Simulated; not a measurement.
One change: `C=C(C)S[SiH3]` becomes `BC(=C)C`.

PBE0-D4/def2-TZVP geometries, multiplicity 1. Each molecule was computed in one conformer, which needn't be the lowest.

```
                                          property  `C=C(C)S[SiH3]`
size of the dipole moment (ωB97M-V/def2-TZVPP) / D             1.35
               HOMO–LUMO gap (PBE/def2-TZVPP) / eV             4.47
             HOMO energy (ωB97M-V/def2-TZVPP) / eV            -9.23
                LUMO energy (PBE0/def2-TZVPP) / eV            -0.40
              HOMO–LUMO gap (PBE0/def2-TZVPP) / eV             6.64
               LUMO energy (B3LYP/def2-TZVPP) / eV            -0.60
```

(1) What does the change do to each property? (Estimate.)

Results:

(1) Computed: 
```
                                          property  `BC(=C)C`  shift
size of the dipole moment (ωB97M-V/def2-TZVPP) / D       1.11  -0.24
               HOMO–LUMO gap (PBE/def2-TZVPP) / eV       3.97  -0.50
             HOMO energy (ωB97M-V/def2-TZVPP) / eV     -10.12  -0.89
                LUMO energy (PBE0/def2-TZVPP) / eV      -1.94  -1.54
              HOMO–LUMO gap (PBE0/def2-TZVPP) / eV       5.99  -0.65
               LUMO energy (B3LYP/def2-TZVPP) / eV      -2.15  -1.55
```

With PBE0 the HOMO falls by 0.89 eV and the LUMO falls by 1.54 eV, so the gap narrows by about 0.65 eV. PBE moves the HOMO by -1.06 eV and ωB97M-V by -0.89 eV. Dipoles are sizes alone; their direction can turn.

B3LYP here is the variant with VWN-RPA as its local correlation; programs differ in this.

Positive LUMOs are unbound, so they and the gaps depend on the basis.

Wall times of runs on species here (11 to 13 atoms): PBE0-D4/def2-TZVPP single point (2 runs), 2.5 to 4.5 s each on 2 to 4 threads; B97M-V/def2-TZVPP single point, 10 s on 2 threads; wB97M-V/def2-TZVPP single point (2 runs), 10 to 17 s each on 2 to 4 threads; PBE0-D4/def2-TZVP relaxation (2 runs), 19 s to 1.7 min each on 2 to 4 threads; PBE0-D4/def2-TZVP vibrational analysis, 2 min on 2 threads. They ran on Arm Neoverse V1 or Arm Neoverse V2. The hosts were shared, so the times are rough. The program was a development build.
